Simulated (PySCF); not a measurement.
NICS in one family of compounds.

Probes without a nucleus sit at each ring's centroid and 1 Å off its mean plane on both sides; NICS is minus the shielding there, NICSzz its component along the normal. Level: GIAO PBE0/pcSseg-1 (PySCF, non-relativistic, gas phase) on the GFN2-xTB geometries, one conformer each. Atom numbers follow the mapped SMILES.

Question: Order these rings by mean NICS(1)zz, lowest (most negative) first (ppm).
A. ring C5–C6–C7–C8–C9–C10 in `[CH2:1]=[CH:2][CH2:3][CH+:4][c:5]1[cH:6][cH:7][cH:8][cH:9][cH:10]1` (charge +1)
B. ring C3–C4–C5–C6–C7–C8 in `[Cl:1][CH+:2][c:3]1[cH:4][cH:5][cH:6][cH:7][cH:8]1` (charge +1)
C. ring C5–C6–C7–C8–C9–C10 in `[F:1][CH:2]([F:3])[CH+:4][c:5]1[cH:6][cH:7][cH:8][cH:9][cH:10]1` (charge +1)

Answer: A (-23.8), B (-16.9), C (-14.2).

| SMILES | ring | NICS(0) | NICS(1) | NICS(1)zz | HOMA | rms pucker (Å) | ring atoms with four or more neighbours |
| --- | --- | --- | --- | --- | --- | --- | --- |
| C=CC[CH+]c1ccccc1 | 6-membered carbocycle; formal bonds all aromatic | -6.2 | -9.9 | -23.8 | 0.94 | 0.00 | 0 |
| Cl[CH+]c1ccccc1 | 6-membered carbocycle; formal bonds all aromatic | -2.7 | -7.7 | -16.9 | 0.84 | 0.00 | 0 |
| FC(F)[CH+]c1ccccc1 | 6-membered carbocycle; formal bonds all aromatic | -1.2 | -6.7 | -14.2 | 0.73 | 0.01 | 0 |

NICS(0) gives the same order. The isotropic NICS(1) gives the same order. HOMA uses Krygowski's 1993 parameters. NICS(1) and NICS(1)zz are means over the two faces.

Cost: 3 timed runs behind this (PBE0/pcSseg-1 NMR shielding; inputs of 14 to 21 atoms) took 39 s to 3.5 min of wall time each, on one thread of various Intel Xeon processors. The hosts were shared with other jobs, which can slow a run.
